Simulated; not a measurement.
The numbers below are computed, except where a source is named.
Kinetic energies: the exact non-interacting value of the Kohn-Sham orbitals and orbital-free approximations, in hartree. Species: Fr57+ [Ar] 3d10 4s2; Mn [Ar] 3d5 4s2; Pd [Kr] 4d10. Level of theory: non-relativistic Kohn-Sham, r2SCAN, spin-polarised, spherical densities, point nucleus; meta-GGA in the generalised Kohn-Sham scheme (a radial shooting solver on a logarithmic mesh with Libxc functionals). Every spin shell is full or empty, so the densities are truly spherical. Functionals are evaluated on that one density, not self-consistently.

exact: Fr57+ 19870.1; Mn 1150.06; Pd 4938.13
Thomas-Fermi: Fr57+ 18899; Mn 1074.1; Pd 4670.7
von Weizsacker: Fr57+ 7875.5; Mn 606.71; Pd 2110.0
TF + vW: Fr57+ 26775; Mn 1680.8; Pd 6780.8
TF + vW/9: Fr57+ 19774; Mn 1141.5; Pd 4905.2
TF + vW/5: Fr57+ 20474; Mn 1195.5; Pd 5092.8
LC94: Fr57+ 19916; Mn 1150.2; Pd 4942.2
APBEK: Fr57+ 19924; Mn 1151.4; Pd 4945.2
Perdew 92: Fr57+ 19776; Mn 1141.7; Pd 4905.6
Thakkar: Fr57+ 19777; Mn 1145.9; Pd 4912.1
Pearson: Fr57+ 19719; Mn 1135.0; Pd 4892.2
LKT: Fr57+ 23537; Mn 1443.2; Pd 5917.6
PG1: Fr57+ 22763; Mn 1383.9; Pd 5708.9
Ernzerhof: Fr57+ 19831; Mn 1146.7; Pd 4919.6

Timing: 3 timed runs behind this took 0.12 to 0.18 s of wall time each, on one thread (processor not recorded).
